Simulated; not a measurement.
A made-up structure of C2H2FSi (charge -1), closed shell:

C1  (0.042, -0.483, -0.277)
Si2  (-0.857, 1.008, -0.353)
C3  (1.503, -1.095, 0.442)
F4  (1.753, -2.337, 0.938)
H5  (-1.172, 1.782, 0.795)
H6  (-1.493, 1.401, -1.560)
(Å)

It is relaxed with PBE-D4/def2-SVPD and then PBE0-D4/def2-TZVPD. Atoms count as bonded within 1.22 times the sum of their covalent radii (H–H: 0.88 Å). The end point is not checked to be a true minimum.

Task: Does its bonding change? (A judgement: the text doesn't fix the answer.)

Result: Computed: No: no bond forms or breaks.

Where it ends: The first stage lowers the energy by 3.09 eV in 31 steps. It ends as C₂H₂FSi ([F][C][C][SiH2]), total charge -1:
C1  (0.350, -0.205, 0.054)
Si2  (-0.388, 1.464, -0.460)
C3  (0.966, -1.207, 0.349)
F4  (1.643, -2.272, 0.661)
H5  (-1.317, 1.611, 0.755)
H6  (-1.479, 0.883, -1.373)
(Å)

Labels in which every atom is bracketed show which atoms are joined, not bond orders.

For scale, one of the runs: PBE0-D4/def2-TZVPD relaxation, 175 basis functions, launched by `dft run in.yaml --threads 2 --pin off --events-out ev --progress --plain --max-ram 4352MiB`. Hardware: 2 CPU threads of an Arm Neoverse V2, shared host. Wall time about 46 s.
